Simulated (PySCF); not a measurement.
A geometry optimisation on `[Cl][Zr]1([Cl])([Cl])([Cl])<-[NH2]CC[NH2]->1` (ZrCl4(en)).

Computed with PBE0-D3(BJ)/def2-SVP geometry optimisation, gas phase, def2 core potentials past Kr (PySCF 2.14.0). Start geometry: GFN2-xTB. The input is one job of a driver script: a line of settings, then coordinates in Å.

Input:
```
{"job": {"xc": "PBE0", "basis": "def2-SVP", "d3": "d3bj", "grid": 1, "maxiter": 30, "shake": 0.03, "kind": "geom"}, "charge": 0, "multiplicity": 1}
Zr    -1.099560    -1.236200     0.013030
Cl    -0.884320    -0.818770     2.301790
Cl    -0.872180    -0.875170    -2.334060
N      1.180300    -0.920610     0.014530
C      1.399580     0.430290    -0.397020
C      0.442730     1.421810     0.354580
N     -0.895880     1.076250    -0.023950
H      1.449070    -1.107750     0.963670
H      1.494640    -1.587420    -0.560410
H      2.439680     0.705590    -0.094670
H      1.225100     0.527850    -1.421700
H      0.560140     1.254780     1.464590
H      0.634000     2.476360     0.090010
H     -1.176710     1.415540    -0.955360
H     -1.612250     1.466340     0.624110
Cl    -3.442920    -0.821830    -0.009080
Cl    -0.869950    -3.407660     0.030170
```

Output:
```
step   0  E = -2077.20490828  max force = 0.076348
step   1  E = -2077.24203049  max force = 0.019835
step   2  E = -2077.24475577  max force = 0.004730
step   3  E = -2077.24154728  max force = 0.012288
step   4  E = -2077.24533685  max force = 0.003960
step   5  E = -2077.24592991  max force = 0.001747
step   6  E = -2077.24605459  max force = 0.001244
step   7  E = -2077.24616620  max force = 0.000767
step   8  E = -2077.24621262  max force = 0.000680
step   9  E = -2077.24622543  max force = 0.000396
optimisation converged
```

Energies in Eh; «max force» is the largest Cartesian gradient component in Eh/bohr.

How much energy does the optimisation release, in eV?

E(step 0) − E(last step) = 0.041317 Eh, which is 1.124 eV.

At which steps does the energy rise by more than 1e-5 Eh?

At step 3 (+3.21 mEh).

Main results: final energy -2077.24623 Eh after 9 steps; dipole 8.47 D.

Give the final coordinates.

0.111 Å rms from the input after alignment:
```
atom  x, y, z in Å
Zr1   -1.2855   -1.2843    0.0106
Cl2   -0.9085   -0.8993    2.3796
Cl3   -0.9143   -0.9204   -2.3612
N4     1.0820   -0.8900    0.0061
C5     1.4425    0.4866   -0.3495
C6     0.4907    1.4463    0.3379
N7    -0.8890    1.0828    0.0011
H8     1.3845   -1.1155    0.9560
H9     1.5255   -1.5595   -0.6234
H10    2.4846    0.7290   -0.0827
H11    1.3445    0.5797   -1.4415
H12    0.5955    1.3610    1.4300
H13    0.7311    2.4850    0.0566
H14   -1.1297    1.3815   -0.9460
H15   -1.5531    1.5213    0.6398
Cl16  -3.6061   -0.7958    0.0163
Cl17  -0.8232   -3.6091    0.0305
```

Estimate the wall time. Hardware: one thread, Arm Neoverse V1 (aarch64), shared host. And the peak memory of the process?

About 5.7 min, with 1.2 GiB resident at the peak, the Python interpreter and its libraries included.
Labels such as C1 count atoms from 1, the log's own numbers from 0.
